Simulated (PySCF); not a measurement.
Two species compared at the same levels of theory.

First species: C₃H₈F₂O₂Si₂.
SMILES: `C=C(O[SiH3])O[C@H](F)[SiH2]F`

Second species: C6H11ClO2Si.
Atom-mapped SMILES: `[CH3:1][C:2](=[O:3])/[C:4](=[CH:5]/[O:6][SiH3:7])[C@@H:8]([CH3:9])[Cl:10]` (hydrogens: H11, H12, H13 on C1; H14 on C5; H15, H16, H17 on Si7; H18 on C8; H19, H20, H21 on C9)

Cartesian coordinates in Å at the GFN2-xTB level; atoms count from 1:
```
atom  x, y, z in Å
C1     2.679   -1.127   -0.398
C2     2.042    0.241   -0.339
O3     2.683    1.239   -0.590
C4     0.613    0.327    0.032
C5    -0.142   -0.762    0.257
O6    -1.430   -0.699    0.560
Si7   -2.472   -1.709    1.320
C8     0.059    1.720    0.157
C9    -1.036    2.037   -0.848
Cl10  -0.583    1.952    1.822
H11    2.205   -1.733   -1.166
H12    3.732   -1.009   -0.640
H13    2.585   -1.633    0.559
H14    0.276   -1.761    0.189
H15   -2.172   -1.708    2.749
H16   -3.722   -1.073    0.943
H17   -2.315   -3.064    0.783
H18    0.886    2.429    0.059
H19   -1.386    3.056   -0.709
H20   -1.875    1.356   -0.729
H21   -0.636    1.937   -1.855
```

Levels: PBE0/pcSseg-1 for dipole moment, HOMO energy, LUMO energy and HOMO–LUMO gap; GFN2-xTB for rotational constant A and rotational constant C. Geometries: GFN2-xTB. All species are isolated and taken at one optimised geometry, non-relativistic unless stated. Electronic properties by PySCF.

The conformers computed, where there is a choice (atom-mapped SMILES and torsion angles):
- `[CH2:1]=[C:2]([O:3][SiH3:4])[O:5][C@H:6]([F:7])[SiH2:8][F:9]`: C1–C2–O3–Si4 180°, C1–C2–O5–C6 13°, C2–O5–C6–F7 -75°, O5–C6–Si8–F9 -81°
- `[CH3:1][C:2](=[O:3])/[C:4](=[CH:5]/[O:6][SiH3:7])[C@@H:8]([CH3:9])[Cl:10]`: C1–C2–C4–C5 -3°, C4–C5–O6–Si7 -157°, C2–C4–C8–C9 117°

Values for the first species:

- Dipole moment: 1.43 D
- HOMO energy: -6.76 eV
- LUMO energy: -0.29 eV
- HOMO–LUMO gap: 6.47 eV
- Rotational constant A: 1.499 GHz
- Rotational constant C: 0.555 GHz

(1) Estimate the same properties for the second species, and the change in each.

Results:

(1) 
```
             property      first     second  second less first
        dipole moment     1.43 D     4.98 D            +3.55 D
          HOMO energy   -6.76 eV   -7.27 eV           -0.51 eV
          LUMO energy   -0.29 eV   -1.51 eV           -1.22 eV
        HOMO–LUMO gap    6.47 eV    5.76 eV           -0.71 eV
rotational constant A  1.499 GHz  1.152 GHz         -0.347 GHz
rotational constant C  0.555 GHz  0.507 GHz         -0.048 GHz
```

On the first: The dipole equals about 4.8 × 10⁻³⁰ C·m (1 D = 3.33564 × 10⁻³⁰ C·m).

On the second: A dipole of 4.98 D is allowed in C1, and pure rotational transitions are dipole-allowed. In atomic units the dipole is 1.96 e·bohr (1 au = 2.5417 D).

Time and hardware: of two timed runs behind this (PBE0/pcSseg-1 NMR shielding; inputs of 17 to 21 atoms), the shorter took 73 s of wall time and the longer 2.8 min, on one thread of Arm Neoverse N1 or Intel Xeon at 2.5 GHz. The hosts were shared with other jobs.
